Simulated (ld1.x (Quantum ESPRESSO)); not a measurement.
**Pseudopotential generation for plutonium (Pu): PAW, PBE, scalar-relativistic.**

```
Element                 : Pu
Generator               : ld1.x (Quantum ESPRESSO) 7.5
Type                    : PAW
Functional              : PBE
Relativity              : scalar-relativistic
Frozen core             : [Xe] 4f14 5d10
Valence charge          : 16
Reference configuration : 5f5 6s2 6p6 6d1 7s2 7p0
Partial waves           : 6s (bound): rcut 2.25, rcutus 2.50 bohr; 7s (bound): rcut 2.25, rcutus 2.50 bohr; 6p (bound): rcut 3.00, rcutus 3.40 bohr; 7p (bound, empty): rcut 3.00, rcutus 3.40 bohr; 6d (bound): rcut 2.55, rcutus 2.80 bohr; 6d channel at 3.65 Ry: rcut 2.55, rcutus 2.80 bohr; 5f (bound): rcut 1.05, rcutus 1.40 bohr; 5f channel at 0.3 Ry: rcut 1.05, rcutus 1.40 bohr
Local potential         : all-electron potential smoothed inside 1.85 bohr (lloc = -2)
Core correction         : Bessel-smoothed model core inside 1.15 bohr
Augmentation charge     : BESSEL, radius 0.95 bohr
```

All-electron outer shells of the reference configuration (PBE, scalar-relativistic, ld1.x):

| shell | level (eV) | outermost node (bohr) | outermost maximum (bohr) |
| --- | --- | --- | --- |
| 5p | -227.43 | 0.39 | 0.67 |
| 5d | -110.20 | 0.41 | 0.76 |
| 6s | -52.01 | 0.75 | 1.29 |
| 6p | -24.68 | 0.85 | 1.54 |
| 5f | -5.15 | 0.42 | 0.98 |
| 7s | -4.38 | 1.67 | 3.34 |
| 6d | -2.19 | 1.02 | 2.33 |
| 7p | -1.13 | 2.13 | 4.86 |

What the tests gave:

```json
{"Configuration tests": "test run stopped at test 1 of 7 (negative rho)", "Lowest eigenvalue of the overlap operator": "-0.24 (p channel); it is negative, so in a basis up to 400 Ry S is not positive definite and the file is unfit for use"}
```

The ghost test of this file was not conclusive. Its overlap operator is not positive definite in a basis up to 400 Ry (lowest eigenvalue p -0.24), so the file is unfit for use: the generalised eigenproblem breaks down once the basis is large enough, and its test numbers describe a broken file.

Generation and tests took about 2.5 s on one core of a shared server CPU.
